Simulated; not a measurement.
Reactions of AlH8NSi2, SMILES `[AlH2][NH][SiH2][SiH3]`.

Gas-phase electronic energies from the program, PBE0-D4/def2-TZVP geometries. CCSD(T)/CBS adds triple-zeta CCSD(T) − MP2 to the extrapolated MP2 energy (def2 sets, frozen cores). This one scheme is used for every species. DFT in def2-TZVPP. Elements past krypton have def2 core potentials. For Br, Ge, I, Te outer-core shells are correlated without core-valence functions, which leaves a few kJ/mol of doubt a bond. Scalar relativity is left out up to krypton. Each species was taken in one conformer, which may not be the lowest. Close contacts that the SMILES don't draw, and that count in the energies: Al···F 2.01 Å in `FC[SiH2][NH][AlH2]`.

```tsv
reaction	CCSD(T)/CBS(def2) (kJ/mol)
`[AlH2][NH][SiH2][SiH3]` + `CO[SiH2]CF` → `CO[SiH2][SiH3]` + `FC[SiH2][NH][AlH2]`	?
`[AlH2][NH][SiH2][SiH3]` + H–F → `F[SiH2][NH][AlH2]` + SiH₄	-157
`[AlH2][NH][SiH2][SiH3]` + H₂O → `O[SiH2][NH][AlH2]` + SiH₄	?
`[AlH2][NH][SiH2][SiH3]` + `CC(O)O` → `CC(O)[O][AlH2]` + `N[SiH2][SiH3]`	?
`[AlH2][NH][SiH2][SiH3]` + `N[SiH2]F` → `F[SiH2]N[SiH3]` + `[AlH2][NH][SiH3]`	-55
`[AlH2][NH][SiH2][SiH3]` + `B[CH](Cl)[GeH3]` → `[AlH2][NH][SiH2][GeH3]` + `BC([SiH3])Cl`	-23
`[AlH2][NH][SiH2][SiH3]` + `CC(C)[TeH]` → `CC([SiH3])[TeH]` + `C[SiH2][NH][AlH2]`	-42
`[AlH2][NH][SiH2][SiH3]` + `FC[SiH2]I` → `FC[SiH2][NH][AlH2]` + `[SiH3][SiH2]I`	-37
`[AlH2][NH][SiH2][SiH3]` + GeH₄ → `[SiH3][SiH2][GeH3]` + `[NH2][AlH2]`	23
`[AlH2][NH][SiH2][SiH3]` + HBr → `[AlH2][NH][SiH2]Br` + SiH₄	-114
```

Q: Fill in the missing values. (Best estimate.)

A: the program gave: `[AlH2][NH][SiH2][SiH3]` + `CO[SiH2]CF` → `CO[SiH2][SiH3]` + `FC[SiH2][NH][AlH2]`: -22.4 kJ/mol; `[AlH2][NH][SiH2][SiH3]` + H₂O → `O[SiH2][NH][AlH2]` + SiH₄: -108.1 kJ/mol; `[AlH2][NH][SiH2][SiH3]` + `CC(O)O` → `CC(O)[O][AlH2]` + `N[SiH2][SiH3]`: -24.4 kJ/mol.

Largest T1 diagnostic: 0.013, for `[AlH2][NH][SiH2][SiH3]`.

Wall-clock times of runs on species here (2 to 12 atoms): PBE0-D4/def2-TZVPP single point (28 runs), 0.15 to 7.5 s each on 2 to 4 threads; PBE0-D4/def2-TZVP vibrational analysis (20 runs), 0.8 s to 4.4 min each on 2 to 4 threads, plus one NVIDIA H100 GPU for one of the runs. They ran on various AMD EPYC, Arm Neoverse and Intel Xeon processors (where recorded). Some hosts and some GPUs were shared, so the times are rough. The program was a development build.
